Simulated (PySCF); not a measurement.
Isomers of C7H15GaO, from PBE0-D3(BJ)/def2-SVP geometry optimisation, gas phase (PySCF). One conformer each, no zero-point energy, no frequencies.

Question: Which isomer lies lowest at this level?
A. `[CH2:1]1[CH2:2][CH2:3][O+:4]([GaH2-:5][CH:6]2[CH2:7][CH2:8]2)[CH2:9]1` with C3–O4–Ga5–C6 43°, O4–Ga5–C6–C7 54°, C9–C1–C2–C3 -12°, C1–C2–C3–O4 32°, C2–C3–O4–Ga5 90°, Ga5–C6–C7–C8 108°: A = 2244, B = 724.2, C = 626.8 MHz, dipole 4.34 D
B. `[CH2:1]=[CH:2][CH2:3][GaH2-:4][O+:5]1[CH2:6][CH2:7][CH2:8][CH2:9]1` with C1–C2–C3–Ga4 -96°, C2–C3–Ga4–O5 -40°, C3–Ga4–O5–C6 84°, Ga4–O5–C6–C7 98°, O5–C6–C7–C8 18°, C6–C7–C8–C9 6°, C7–C8–C9–O5 -28°: A = 1735, B = 785.8, C = 621.7 MHz, dipole 4.33 D
C. Ga(CO)Et3, `C[CH2][Ga](<-[C-]#[O+])([CH2]C)[CH2]C`: A = 1070, B = 896.3, C = 858.5 MHz, dipole 1.14 D
D. `[CH2:1]=[C:2]([CH3:3])[C@H:4]1[CH2:5][CH2:6][CH2:7][O+:8]1[GaH3-:9]` with C1–C2–C4–C5 -107°, C2–C4–C5–C6 89°, C4–C5–C6–C7 39°, C5–C6–C7–O8 -32°, C6–C7–O8–Ga9 176°: A = 1554, B = 759.3, C = 598.4 MHz, dipole 5.38 D

Answer: C. That is `C[CH2][Ga](<-[C-]#[O+])([CH2]C)[CH2]C` (Ga(CO)Et3), 7.3 kcal/mol below the next.

| SMILES | mapped SMILES | E (Eh) | relative (kcal/mol) | relative (kJ/mol) | dipole (D) |
| --- | --- | --- | --- | --- | --- |
| C[CH2][Ga](<-[C-]#[O+])([CH2]C)[CH2]C | – | -2274.67565 | 0.0 | 0.0 | 1.14 |
| C=C(C)[C@H]1CCC[O+]1[GaH3-] | [CH2:1]=[C:2]([CH3:3])[C@H:4]1[CH2:5][CH2:6][CH2:7][O+:8]1[GaH3-:9] | -2274.66400 | 7.3 | 30.6 | 5.38 |
| C=C[CH2][GaH2-][O+]1CCCC1 | [CH2:1]=[CH:2][CH2:3][GaH2-:4][O+:5]1[CH2:6][CH2:7][CH2:8][CH2:9]1 | -2274.66141 | 8.9 | 37.4 | 4.33 |
| C1CC[O+]([GaH2-][CH]2CC2)C1 | [CH2:1]1[CH2:2][CH2:3][O+:4]([GaH2-:5][CH:6]2[CH2:7][CH2:8]2)[CH2:9]1 | -2274.65578 | 12.5 | 52.2 | 4.34 |

Timing: 4 timed runs behind this (PBE0-D3(BJ)/def2-SVP geometry optimisation; inputs of 24 atoms) needed 2.8 to 14 min of wall time each, on 1 to 2 threads of various Arm Neoverse and Intel Xeon processors (where recorded). Some hosts were shared with other jobs, which can slow a run.
